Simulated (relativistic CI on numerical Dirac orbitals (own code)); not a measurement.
Slater and spin-orbit integrals, Lv⁴⁷⁺

Calculated at this level of theory: Dirac-Coulomb-Breit CI, orbitals from a KLI potential per configuration, model QED (radiative potential, 1s self-energy scaled to tabulated hydrogen-like ionisation energies up to Z = 110 and extrapolated), unscaled Slater integrals (own radial code, finite nucleus).

Slater integrals F^k, G^k are unscaled and averaged over j, outside the closed core [Kr] 4d10 4f14; ζ comes from projecting the Hamiltonian with its Breit term on Σ l·s of the shell.

- 5s2 5p6 5d: ζ(5d) = 167450 cm⁻¹; <r>(5d) = 0.4799, <r^2>(5d) = 0.2597 (bohr units).
- 5s2 5p6 5f: ζ(5f) = 32882 cm⁻¹; <r>(5f) = 0.4927, <r^2>(5f) = 0.2756 (bohr units).
- 5s2 5p5 5d2: ζ(5p) = 1.7792e+06, F^2(5d,5d) = 213770, F^4(5d,5d) = 148400, F^2(5p,5d) = 218880, G^1(5p,5d) = 264870, G^3(5p,5d) = 170100, ζ(5d) = 168020 cm⁻¹; <r>(5p) = 0.4441, <r^2>(5p) = 0.222, <r>(5d) = 0.4797, <r^2>(5d) = 0.2595 (bohr units).

Task: Give the Racah parameters of the d shell in 5s2 5p5 5d2.

Result: B = F²/49 − 5F⁴/441 = 2680 cm⁻¹ and C = 35F⁴/441 = 11778 cm⁻¹.

Averages of the first 10 configurations, taken without configuration mixing, which lowers the lowest level and can move excited configurations by several eV; other configurations of the list can lie among them:

```tsv
Configuration	Parity	States	Average energy above the lowest level (eV)
5s2 5p6 5d	even	10	32.6
5s2 5p6 5f	odd	14	295.0
5s2 5p5 5d2	odd	270	358.6
5s2 5p6 5g	even	18	528.3
5s2 5p5 5d 5f	even	840	618.8
5s2 5p6 6s	even	2	388.7
5s 5p6 5d2	even	90	711.4
5s2 5p5 5d 5g	odd	1080	852.3
5s2 5p6 6p	odd	6	552.1
5s 5p6 5d 5f	odd	280	972.2
```

Cost: the run behind this took 1.8 s of wall time on one thread of Intel Xeon Platinum 8488C (Sapphire Rapids). The host was shared, so the time is rough.
